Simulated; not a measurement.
Reactions of CH₄BrClO₂Si (`CO[Si](O)(Cl)Br`).

Calculated with an electronic-structure code (gas phase, PBE0-D4/def2-TZVP geometries, no zero-point term in ΔE). CCSD(T)/CBS adds triple-zeta CCSD(T) − MP2 to the extrapolated MP2 energy (def2 sets, frozen cores). This one scheme is used for every species, atoms too. No spin–orbit coupling; open shells (•) take unrestricted orbitals. Spin–orbit coupling would lower the free atoms: clearly for Br. Bonds to Br are less sure, by a few kJ/mol each and by 10 to 20 or more in all where they break to atoms, as the def2 sets lack core-valence functions. Scalar relativity is left out up to krypton. Each species was taken in one conformer, which may not be the lowest.

**Question.** Order these by ΔE at CCSD(T)/CBS, lowest first. (An estimate is asked.)
A. `CO[Si](O)(Cl)Br` → Br• + `CO[Si](O)Cl`•
B. `CO[Si](O)(Cl)Br` + NH₃ → `N[Si](O)(Cl)Br` + CH₃OH
C. `CO[Si](O)(Cl)Br` + HBr → `O[Si](Cl)(Br)Br` + CH₃OH
D. `CO[Si](O)(Cl)Br` + `C=C` → `C=C[Si](O)(Cl)OC` + HBr
E. `CO[Si](O)(Cl)Br` + CH₄ → `CO[Si](C)(O)Br` + HCl
F. `CO[Si](O)(Cl)Br` + HCl → `CO[Si](O)(Cl)Cl` + HBr
G. `CO[Si](O)(Cl)Br` + H–F → `O[Si](F)(Cl)Br` + CH₃OH
H. `CO[Si](O)(Cl)Br` + SiH₄ → `CO[Si](O)([SiH3])Cl` + HBr

**Answer.** G (-23.1 kJ/mol), F (-3.6 kJ/mol), C (+29.3 kJ/mol), B (+49.1 kJ/mol), D (+84.7 kJ/mol), E (+92.8 kJ/mol), H (+103.5 kJ/mol), A (+443.7 kJ/mol).

Largest T1 diagnostic: 0.013, for `CO[Si](O)Cl`•.

Wall times of runs on species here (2 to 14 atoms): PBE0-D4/def2-TZVP vibrational analysis (11 runs), 1.2 s to 1.8 min each on 2 to 4 threads, plus one NVIDIA H100 GPU for one of the runs; PBE0-D4/def2-TZVP relaxation (17 runs), 0.65 to 78 s each on 2 to 4 threads, plus one NVIDIA H100 GPU for 7 of the runs. The processor was AMD EPYC 7R13 (where recorded). Some hosts and some GPUs were shared, so the times are rough. The program was a development build.
